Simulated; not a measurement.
CH8O2Si2 can be A, `CO[SiH2][SiH2]O`, or B, `C[SiH](O)O[SiH3]`.

Computed with an electronic-structure code on PBE0-D4/def2-TZVP structures; ΔE is electronic, products minus reactants. CBS: MP2 limit from def2 TZ/QZ plus the TZ coupled-cluster correction, frozen cores. Functionals use def2-TZVPP. B3LYP here is the variant with VWN-RPA as its local correlation; programs differ in this. Each species was taken in one conformer, which may not be the lowest.

(1) Which is lower in electronic energy at CCSD(T)/CBS, and by how much? (Best estimate.)

(2) Give E(B) − E(A) in kcal/mol with HF/def2-TZVPP, CCSD/def2-TZVPP, B3LYP-D4, PBE0-D4, PBE-D4, B2PLYP, r2SCAN-D4. (An estimate is asked.)

Largest T1 diagnostic: 0.012.

## Answers

(1) The calculation gave: B, by 61.1 kcal/mol.

(2) The calculation gave: HF/def2-TZVPP -62.7, CCSD/def2-TZVPP -61.0, B3LYP-D4 -58.8, PBE0-D4 -56.6, PBE-D4 -53.8, B2PLYP -60.4, r2SCAN-D4 -59.9. None reverses the order clearly.

From PBE to PBE0 (25 % exact exchange), in def2-TZVPP and without D4, E(B) − E(A) moves by −2.9 kcal/mol. The D4 term adds −0.8 kcal/mol with B3LYP and −0.5 kcal/mol with PBE0; it sums over pairs of atoms, weighted by their polarisabilities, and B3LYP, whose exchange is more repulsive, gets the larger term.

Wall times of runs on species here (13 atoms): PBE0-D4/def2-TZVPP single point (2 runs), 2.5 to 2.9 s each; PBE0-D4/def2-TZVP relaxation (2 runs), 21 to 52 s each. They ran on one NVIDIA H100 GPU, with 2 threads of AMD EPYC 7R13. The hosts and some GPUs were shared with other jobs. The program was a development build.
